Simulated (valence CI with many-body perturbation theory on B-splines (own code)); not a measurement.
The numbers below are computed, except where a source is named.
**Hyperfine factors and g values of Ac23+**

Method: relativistic CI+MBPT: six valence electrons over a frozen Dirac-Fock core [Kr] 4d10 4f14, radial functions for each j: 9 s, 9 p, 8 d, 6 f, 3 g, 1 h, with the one-electron correlation potential Σ1 (screened to all orders), the two-electron term Σ2, the three-electron term Σ3, Breit, model QED; selected single and double excitations, second order for the rest, scaled by the run's own slope (own B-spline code, finite nucleus).

No measured spectrum was set against this ion. As an estimate, levels hold to about 250 cm⁻¹ or 0.2 % of their energy and the worst to 1 %, as in measured heavy ions of charge 2 to 7; those with d or f electrons hold less well. Among the levels kept, up to 290 cm⁻¹ of a level comes from second order outside the variational space, and about a tenth of that is noise between levels of different J, which matters for small intervals. The list stops below the first excitations out of the core.

A/g_I is the dipole constant over the nuclear g factor μ/I (μ in nuclear magnetons, uniformly magnetised nucleus), B/Q the quadrupole constant per barn. Both hold the static response of the core; the bare values leave it out. Large factors of s and p1/2 electrons are usually good to 5 to 10 %; those of open d and f shells near neutrality can be off by tens of per cent, and small factors of p3/2, d and f electrons come from cancelling terms and can be off by a factor of two or in sign, in half-filled shells by more. B is blank for J = 1/2, where it vanishes, and for nearly pure S terms. Energies count from the lowest level. Levels with J = 0 are left out.

Levels are named by their leading jj configuration (3d3/2^4 stands for four electrons in 3d with j = 3/2), which in mixed levels can hold well under half, so a name can repeat and another be missing.

| Level | E (cm⁻¹) | g | A/g_I (MHz) | A/g_I bare | B/Q (MHz/b) | B/Q bare |
| --- | --- | --- | --- | --- | --- | --- |
| (5s^2 5p1/2^2 5p3/2^2) J=2 | 0 | 1.347 | 23000 | 20900 | 6800 | 6450 |
| (5s^2 5p1/2 5p3/2^3) J=1 | 415550 | 1.500 | -47300 | -46700 | -25600 | -24100 |
| (5s^2 5p1/2 5p3/2^3) J=2 | 435910 | 1.150 | 94000 | 89400 | -58100 | -54800 |
| (5s^2 5p1/2^2 5p3/2 5d3/2) J=2 | 744540 | 1.055 | 18900 | 17500 | -832 | -841 |
| (5s^2 5p1/2^2 5p3/2 5d3/2) J=1 | 755850 | 1.151 | 8730 | 7580 | -20500 | -19000 |
| (5s^2 5p1/2^2 5p3/2 5d3/2) J=3 | 760960 | 1.130 | 16100 | 14800 | 47000 | 43900 |
| (5s^2 5p1/2^2 5p3/2 5d5/2) J=2 | 825230 | 1.304 | 53000 | 50300 | -36000 | -34100 |
| (5s^2 5p1/2^2 5p3/2 5d5/2) J=4 | 826710 | 1.269 | 10300 | 9330 | 49900 | 46100 |
| (5s^2 5p1/2^2 5p3/2 5d5/2) J=3 | 886220 | 1.180 | 9540 | 8780 | 6140 | 5220 |
| (5s^2 5p1/2^2 5p3/2 5d5/2) J=1 | 896890 | 1.096 | -27400 | -25800 | 3110 | 2680 |
| (5s 5p1/2^2 5p3/2^3) J=2 | 929020 | 1.440 | 191000 | 183000 | -47100 | -44400 |

Q: Take the isotope of mass number 227, with I = 3/2, μ = 1.1 μN and Q = 1.74 b. What is the hyperfine structure of (5s^2 5p1/2^2 5p3/2 5d3/2) J=2?

A: From the table A = 13900 MHz, B = -1450 MHz. Shifts from the centre of gravity in MHz: F = 1/2: -63800, F = 3/2: -41700, F = 5/2: -6040, F = 7/2: 41300.

Timing: the calculation behind this needed 7.8 min of wall time on one thread of Intel Xeon at 2.3 GHz. The host was shared with other jobs.
